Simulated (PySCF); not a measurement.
Species: TiF4(dme), C4H10F4O2Ti (singlet state).
Geometry (PBE0-D3(BJ)/def2-SVP, Å), atoms numbered from 1 in this order:
```xyz
21
C4H10F4O2Ti angstrom
Ti    -1.312   -1.239   -0.020
F     -0.976   -0.927    1.707
F     -0.951   -0.892   -1.736
O      0.966   -0.989    0.008
C      1.680   -1.542   -1.081
C      1.314    0.335    0.371
C      0.394    1.313   -0.334
O     -0.952    1.019   -0.002
C     -1.492    1.738    1.090
H      2.754   -1.583   -0.837
H      1.517   -0.972   -2.008
H      1.296   -2.560   -1.221
H      1.187    0.400    1.462
H      2.370    0.534    0.126
H      0.636    2.353   -0.062
H      0.475    1.206   -1.425
H     -1.490    2.816    0.862
H     -0.939    1.540    2.022
H     -2.525    1.390    1.214
F     -3.030   -0.956   -0.001
F     -1.109   -2.968   -0.063
```

Computed, not measured: PBE0-D3(BJ)/def2-SVP geometry optimisation, gas phase in PySCF 2.14.0.

Q: Which atoms are bound to Ti1, and at what distances?

A: 6 atoms: F21 1.741 Å, F20 1.741 Å, F3 1.788 Å, F2 1.788 Å, O8 2.287 Å, O4 2.291 Å. The nearest atom not counted as bound is C7, at 3.09 Å (others tie with it).

Q: List the angles at Ti1.

A: 
```csv
angle,degrees,distance of the outer atoms (Å)
O4–Ti1–F20,164.3,4.00
O8–Ti1–F21,164.2,3.99
F2–Ti1–F3,148.8,3.44
F20–Ti1–F21,106.1,2.78
F3–Ti1–F20,100.3,2.71
F2–Ti1–F21,100.1,2.71
F3–Ti1–F21,98.4,2.67
F2–Ti1–F20,98.4,2.67
O8–Ti1–F20,89.7,2.87
O4–Ti1–F21,89.6,2.87
F2–Ti1–O8,77.9,2.59
F3–Ti1–O4,77.9,2.59
F3–Ti1–O8,77.5,2.58
F2–Ti1–O4,77.4,2.58
O4–Ti1–O8,74.7,2.78
```

Q: Describe the arrangement about Ti1 in numbers.

A: The three widest angles are 164.3°, 164.2° and 148.8°, the others run from 74.7° to 106.1°. The Ti–F distances aren't all alike: 1.741 to 1.788 Å. Differences among atoms that C2 makes equivalent are scatter left by the optimiser.

Q: What are the other bond lengths?

A: O4–C5, O8–C9 1.415 Å; O4–C6, C7–O8 1.416 Å; C6–C7 1.516 Å. (A selection.)

Q: Give some angles away from the centre.

A: Ti1–O4–C5 116.7°, Ti1–O4–C6 110.5°, C5–O4–C6 116.0°, O4–C6–C7 109.6°, Ti1–O8–C7 110.6°.

Q: What are the rotational constants (commonest isotopes, rigid rotor)?

A: A = 1062, B = 980.1, C = 695.3 MHz: an asymmetric top.

Point group: C2 (tolerance 0.08 Å). Charge 0, singlet. Not checked by PBE0-D3(BJ)/def2-SVP frequencies.

The run took 4.1 min wall, 10 min CPU on 2 threads of an Intel Xeon Platinum 8559C, no GPU (shared host), and the process peaked at 1.3 GiB of memory. That covers the optimisation of the geometry.
